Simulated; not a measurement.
Computed with an electronic-structure code on PBE0-D4/def2-TZVP structures; ΔE is electronic, products minus reactants. CCSD(T)/CBS adds triple-zeta CCSD(T) − MP2 to the extrapolated MP2 energy (def2 sets, frozen cores). This one scheme is used for every species. Functionals use def2-TZVPP. For Br outer-core shells are correlated without core-valence functions, which leaves a few kJ/mol of doubt a bond. Scalar relativity is left out up to krypton. One conformer a species, not always the lowest.

Consider the redistribution: `SB(Cl)Br` + `CC[Si]N` → `CCB(Cl)Br` + `N[Si]S`.

| species | BLYP energy (Eh) |
| --- | --- |
| `SB(Cl)Br` | -3458.14680 |
| `CC[Si]N` | -424.66307 |
| `CCB(Cl)Br` | -3138.52276 |
| `N[Si]S` | -744.30789 |

Problem. Work out ΔE.

Solution. ΔE = (-3138.52276) + (-744.30789) − (-3458.14680) − (-424.66307) = -0.02078 Eh = -54.6 kJ/mol. CCSD(T)/CBS gives -54.3 kJ/mol.

Problem. What do rigid-rotor, harmonic-oscillator terms from PBE0-D4/def2-TZVP frequencies (298.15 K, 1 bar) make of the CCSD(T)/CBS value? (Best estimate.)

Solution. The program gave: ΔZPE = 0.0 kJ/mol, ΔH = -53.4 kJ/mol, ΔS = 9 J/(mol·K), ΔG = -56.0 kJ/mol. Modes under 50 cm⁻¹ make the entropy rough.

Largest T1 diagnostic among the species: 0.014.

From PBE to PBE0 (25 % exact exchange), in def2-TZVPP and without D4, ΔE moves by −3.0 kJ/mol. At CCSD(T), def2-SVP lies +12.8 kJ/mol from the extrapolated value and def2-TZVPP +2.1 kJ/mol. In def2-TZVPP, CCSD(T) changes the Hartree–Fock value by +13.6 kJ/mol (the triples alone add +2.1 kJ/mol) and MP2 changes it by +13.6 kJ/mol.

Wall-clock times of runs on species here (5 to 11 atoms): PBE0-D4/def2-TZVPP single point (4 runs), 0.9 to 4.4 s each; CCSD(T)/def2-SVP single point (4 runs), 0.5 to 9 s each; PBE0-D4/def2-TZVP relaxation (4 runs), 9.5 to 46 s each; CCSD(T)/def2-TZVPP single point (4 runs), 7.5 s to 3.6 min each; PBE0-D4/def2-TZVP vibrational analysis (4 runs), 22 s to 4.2 min each. They ran on 2 to 4 threads of Arm Neoverse V2 (where recorded). Some hosts were shared with other jobs. The program was a development build.
